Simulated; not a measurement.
Geometry optimisation, DFT r2SCAN-D3(BJ), scalar-relativistic, plane waves, PAW.

Input:

```yaml
crystal:
  lattice:
    - [7.67918, 0.0, 0.0]
    - [0.0, 7.67918, 0.0]
    - [0.0, 0.0, 17.2555]
  atoms:
    - { symbol: H, position: [0.409392, 0.0, 0.0579525] }
    - { symbol: H, position: [0.090608, 0.0, 0.0579525] }
    - { symbol: H, position: [0.909392, 0.0, 0.0579525] }
    - { symbol: H, position: [0.590608, 0.0, 0.0579525] }
    - { symbol: H, position: [0.409392, 0.5, 0.0579525] }
    - { symbol: H, position: [0.090608, 0.5, 0.0579525] }
    - { symbol: H, position: [0.909392, 0.5, 0.0579525] }
    - { symbol: H, position: [0.590608, 0.5, 0.0579525] }
    - { symbol: Si, position: [0.25, 0.0, 0.1081105] }
    - { symbol: Si, position: [0.75, 0.0, 0.1081105] }
    - { symbol: Si, position: [0.25, 0.5, 0.1081105] }
    - { symbol: Si, position: [0.75, 0.5, 0.1081105] }
    - { symbol: Si, position: [0.25, 0.25, 0.186781] }
    - { symbol: Si, position: [0.75, 0.25, 0.186781] }
    - { symbol: Si, position: [0.25, 0.75, 0.186781] }
    - { symbol: Si, position: [0.75, 0.75, 0.186781] }
    - { symbol: Si, position: [0.0, 0.25, 0.2654516] }
    - { symbol: Si, position: [0.5, 0.25, 0.2654516] }
    - { symbol: Si, position: [0.0, 0.75, 0.2654516] }
    - { symbol: Si, position: [0.5, 0.75, 0.2654516] }
    - { symbol: Si, position: [0.0, 0.0, 0.3441222] }
    - { symbol: Si, position: [0.5, 0.0, 0.3441222] }
    - { symbol: Si, position: [0.0, 0.5, 0.3441222] }
    - { symbol: Si, position: [0.5, 0.5, 0.3441222] }
    - { symbol: Si, position: [0.25, 0.0969069, 0.4204746] }
    - { symbol: Si, position: [0.75, 0.0969069, 0.4204746] }
    - { symbol: Si, position: [0.25, 0.4030931, 0.3996117] }
    - { symbol: Si, position: [0.75, 0.4030931, 0.3996117] }
    - { symbol: O, position: [0.406709, 0.19408, 0.485961], spin: 1.0 }
magnetization:
  spin_polarized: true
basis:
  ecutwfc: 500.0
kpoints:
  mp_grid: { grid: [2, 2, 1] }
hamiltonian:
  xc: r2scan
  dispersion: d3bj
  pseudopotentials: { kind: paw, paw: { folder: soft_1 } }
scf:
  occupations: { method: gaussian, width: 0.05 }
  lower_state_search: "off"
relax:
  f_tol: 0.03
  max_steps: 60
  adjacent_minimum: "off"
  constraints: [{ sites: [0, 1, 2, 3, 4, 5, 6, 7, 8, 9, 10, 11] }]
```

Run as:

```bash
$ dft run input.yaml --threads 4 --pin off --max-ram 10240MiB --backend cpu --events-out ev --progress --plain --runs-dir out
```

**Question.** Where does it end, and by what steps?

**Answer.** The forces met the threshold. Limits of this set-up: coarse k mesh, thin slab, slab without dipole correction, a typed lattice constant that wasn't relaxed here. After 11 steps the energy has fallen by 2.916 eV; O29 moved furthest, 1.28 Å. Joined: Si27–O29 (2.50 → 1.70 Å).

```csv
step,energy less start (eV),largest force component (eV/Å),accepted
0,0.0000,3.438,yes
1,-0.8329,2.292,yes
2,-1.2327,2.276,yes
3,-1.6941,1.438,yes
4,-2.1601,1.296,yes
5,-2.4575,0.753,yes
6,-2.5929,0.511,yes
7,-2.8350,0.565,yes
8,-2.9042,0.145,yes
9,-2.9145,0.094,yes
10,-2.9156,0.031,yes
11,-2.9157,0.023,yes
```

```xyz
29
Lattice="7.6792 0.0000 0.0000 0.0000 7.6792 0.0000 0.0000 0.0000 17.2555" Properties=species:S:1:pos:R:3
H 3.144 0.000 1.000
H 0.696 0.000 1.000
H 6.983 0.000 1.000
H 4.535 0.000 1.000
H 3.144 3.840 1.000
H 0.696 3.840 1.000
H 6.983 3.840 1.000
H 4.535 3.840 1.000
Si 1.920 0.000 1.866
Si 5.759 0.000 1.866
Si 1.920 3.840 1.866
Si 5.759 3.840 1.866
Si 1.920 1.923 3.165
Si 5.759 1.919 3.131
Si 1.920 5.762 3.282
Si 5.759 5.753 3.240
Si -0.017 1.875 4.458
Si 3.857 1.874 4.458
Si -0.031 5.778 4.662
Si 3.870 5.778 4.661
Si -0.137 0.078 5.962
Si 3.975 0.077 5.962
Si -0.031 3.768 5.924
Si 3.871 3.768 5.924
Si 1.919 0.655 6.874
Si 5.759 0.519 7.463
Si 1.920 2.892 6.790
Si 5.760 2.720 6.731
O 1.920 1.851 8.132
```

Whether the end is a true minimum wasn't checked by a vibrational analysis.

The run took 12 min on 4 threads of Arm Neoverse V2, on a shared host, peak memory 3.8 GiB.
